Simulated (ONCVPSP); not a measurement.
**Varying the ONCV potential for Cf**

Base potential:

```json
{"Element": "californium (Cf)", "Generator": "ONCVPSP 4.0.1", "Type": "optimised norm-conserving Vanderbilt (ONCV)", "Functional": "PBEsol", "Relativity": "scalar-relativistic", "Frozen core": "[Xe] 4f14 5d10", "Valence charge": "20", "Reference configuration": "5f10 6s2 6p6 7s1 (charge +1)", "Partial waves": "6s+7s: rc 2.10 bohr, ncon 4, nbas 8, qcut 5.3 1/bohr, 2 projectors; 6p: rc 1.90 bohr, ncon 4, nbas 8, qcut 4.2 1/bohr, 2 projectors, debl 2.9 Ha; d scattering state at 0.03 Ha: rc 1.80 bohr, ncon 4, nbas 7, qcut 4.6 1/bohr, 1 projector; 5f: rc 1.05 bohr, ncon 4, nbas 8, qcut 9.6 1/bohr, 3 projectors, debl 1.2 Ha", "Local potential": "polynomial inside 0.95 bohr (lpopt 1, dvloc0 3 Ha)", "Core correction": "Teter function, fcfact 4.75, rcfact 1.2"}
```

In the d channel the program set the typed energies aside and used 0.050 Ha.

Cutoffs, loose and tight: the cutoffs (Ha) at which the residual kinetic energy of the hardest occupied pseudo-wave falls to 1 and 0.1 mHa per electron. They do not see the model core or the augmentation charge, which bear on the density cutoff. Test errors are all-electron minus pseudo excitation energies from the reference, over the configurations 5f10 6s2 6p6 7s2; 5f10 6s2 6p6 7s0; 5f9 6s2 6p6 7s0; 5f9 6s2 6p6 6d1 7s2. A dash means not determined; rows that change the core or the reference have their own tests. The largest error is taken over the tests solved by every variant that gives reliable tests at all: 5f10 6s2 6p6 7s0; 5f10 6s2 6p6 7s2; 5f9 6s2 6p6 7s0.

1 further variants are left out, since the program set their typed debl aside.

A true bound ghost makes a file unfit for plane-wave use even where its test errors are small: the radial tests pick states by their node count and pass the ghost by.

```tsv
change	outcome	cutoff, loose	cutoff, tight	bound ghosts	GHOST(+) flags above zero	largest test error (meV)
base	generated, projector energies reset by the program	228 Ha	260 Ha	s, f	p, d	+36
f: debl 0.4	generated, projector energies reset by the program	228 Ha	260 Ha	s, f	p, d, f	+36
f: debl 0.8	generated, projector energies reset by the program	228 Ha	260 Ha	s, f	p, d	+36
f: debl 1.3	generated, projector energies reset by the program	228 Ha	260 Ha	s, f	p, d	+36
f: debl 2.4	generated, projector energies reset by the program	228 Ha	260 Ha	s, f	p, d	+37
f: debl 4.9	generated, projector energies reset by the program	228 Ha	260 Ha	s, f	p, d, f	+37
```

Reading the sweep of the debl of the f channel (base included, trends over the rows without a ghost): Bound ghosts are found at 0.4, 0.8, 1.2, 1.3, 2.4, 4.9 Ha. Every judged row has one, so this setting neither creates nor removes them.

Run times: 6 timed runs behind this took 6.7 to 6.9 s of wall time each (median 6.7 s), on one thread (processor not recorded).
